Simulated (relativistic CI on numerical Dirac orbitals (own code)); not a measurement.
**One change at a time: Sg XLIII**

Base calculation: Dirac-Coulomb-Breit CI, orbitals from a KLI potential per configuration, model QED (radiative potential, 1s self-energy scaled to tabulated hydrogen-like ionisation energies), unscaled Slater integrals.

Configuration list (outside the closed core [Kr] 4d10): 4f¹⁴5s²5p², 4f¹⁴5s5p³, 4f¹⁴5s²5p5d, 4f¹⁴5p⁴, 4f¹⁴5s²5d², 4f¹⁴5s²5p5f, 4f¹⁴5s5p²5d, 4f¹⁴5s²5p5g, 4f¹⁴5s²5f², 4f¹⁴5s5p²5f, 4f¹⁴5p²5d², 4f¹²5s²5p⁴, 4f¹⁴5s²5d5f, 4f¹⁴5s5p²5g, 4f¹⁴5p³5d, 4f¹⁴5s5p5d², 4f¹³5s²5p³, 4f¹⁴5s²5p6s, 4f¹⁴5s²5g², 4f¹³5s5p⁴, 4f¹⁴5s²5d6s, 4f¹⁴5p²5f², 4f¹⁴5s²5p6p, 4f¹⁴5s²5d5g, 4f¹⁴5p³5f, 4f¹⁴5s5p5d5f, 4f¹⁴5s²5f6s, 4f¹⁴5p³6s, 4f¹³5s5p³5d, 4f¹⁴5s5p5d6s, 4f¹³5s²5p5d², 4f¹⁴5s5p²6s, 4f¹³5s²5p²5d, 4f¹⁴5s²5p6d, 4f¹⁴5p²5g², 4f¹⁴5s²5f5g. Levels of other configurations are missing.

The lowest level and the first level of each name with at least 55 % of one term (blank where a level has no safe partner in the second run):

| Level | Base (eV) | Shift (eV) |
| --- | --- | --- |
| 4f¹⁴5s²5p² ³P0 | 0.000 | 0.000 |
| 4f¹⁴5s²5p² ³P1 | 180.920 | +0.159 |
| 4f¹⁴5s²5p² ¹D2 | 184.269 | +0.424 |
| 4f¹⁴5s²5p5d ³F°2 | 331.038 | -0.045 |
| 4f¹⁴5s²5p² ³P2 | 367.903 | +1.136 |
| 4f¹⁴5s²5p² ¹S0 | 375.433 | +1.543 |
| 4f¹⁴5s5p³ ³D°3 | 463.783 | +1.029 |
| 4f¹⁴5s5p³ ³P°0 | 468.128 | +1.494 |
| 4f¹⁴5s5p³ ¹D°2 | 475.962 | +2.369 |
| 4f¹⁴5s²5p5d ³P°0 | 525.734 | -0.835 |
| 4f¹⁴5s²5p5d ³P°1 | 526.011 | +0.279 |
| 4f¹⁴5s²5p5d ³F°4 | 548.396 | +0.329 |
| 4f¹⁴5s²5p5f ³G3 | 552.101 | +1.492 |
| 4f¹⁴5s²5p5d ³D°3 | 563.626 | +0.100 |

At this charge energies of transitions that change n are usually good to better than 1 %, and those within a shell (Δn = 0) to a few per cent.

Task: One thing was changed in a second run, which moved the levels as shown. Which?
A. Breit term removed
B. configuration mixing switched off
C. P86 correlation estimate
D. QED terms removed

Result: B. Configuration mixing switched off. Without mixing, levels that were pushed by configurations of the same parity and J return to their single-configuration places.

LS names give the leading component of a level, which can be under half, so a name can repeat, a term be missing and a line seem to break the LS rules.

Time and hardware: of two timed runs behind this, the shorter took 4.7 s of wall time and the longer 4.9 s, on one thread (processor not recorded).
